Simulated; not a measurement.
These are the eigenvalues of the occupied orbitals of an atom or ion with whole-number occupations (eV). Calculated with a radial shooting solver on a logarithmic mesh with Libxc functionals: non-relativistic Kohn-Sham, LDA (Slater exchange, Perdew-Wang correlation), spin-unpolarised, spherical densities, point nucleus.

| orbital | eigenvalue |
|---|---|
| 1s | -132863.9 |
| 2s | -30111.33 |
| 2p | -29580.22 |
| 3s | -12661.49 |
| 3p | -12457.22 |

Which element is it, and in what charge state? The configuration may be excited.

Answer. Z = 102, nobelium, charge +87: No87+ in [Ne] 3s2 3p3. The list shows which subshells hold electrons but not how many an open one holds; the 1s level, -4882.7 hartree, gives Z - s = 98.8 by -(Z - s)^2/2, which with screening narrows Z to a few neighbours, and the depths of the outer levels then fix element, charge and occupations together.

Run time: the run behind this needed 0.04 s of wall time on one thread (processor not recorded).
